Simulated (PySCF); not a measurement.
**AtN and its ions**

PBE; basis At aug-cc-pVDZ-PP with ECP60, N aug-cc-pVDZ; scalar-relativistic core potentials; PySCF 2.14. Neutral (UKS): triplet (π ↑↑), Re = 2.104 Å, ωe = 575 cm⁻¹, De = 2.31 eV, HOMO -6.14 eV, LUMO -4.09 eV.

AtN⁻ (UKS): quartet (σ ↑, π ↑↑), Re = 2.860 Å, ωe = 156 cm⁻¹. The energies at the minima are -317.09007 hartree for AtN and -317.13712 for AtN⁻.

Work out the adiabatic electron affinity, without and with harmonic zero-point energies (1 hartree = 27.2114 eV, 1 eV = 8065.5 cm⁻¹), and the change of the bond length.

At PBE: 0.04705 hartree = 1.280 eV between the minima; the zero-point term (575.0 − 156.0)/2 cm⁻¹ = +0.026 eV makes it 1.306 eV. Re changes by +75.6 pm against the neutral. The electron enters a σ orbital, and the ion is left as a loose complex of an ion and an atom.

Spin–orbit coupling is left out, which matters for elements this heavy, above all for dissociation energies. The highest Kohn–Sham level is positive in this anion. Much of that is self-interaction error, but it also means that the finite basis helps to hold the extra electron. States were picked by a PBE0 search and need not be the measured ground states.
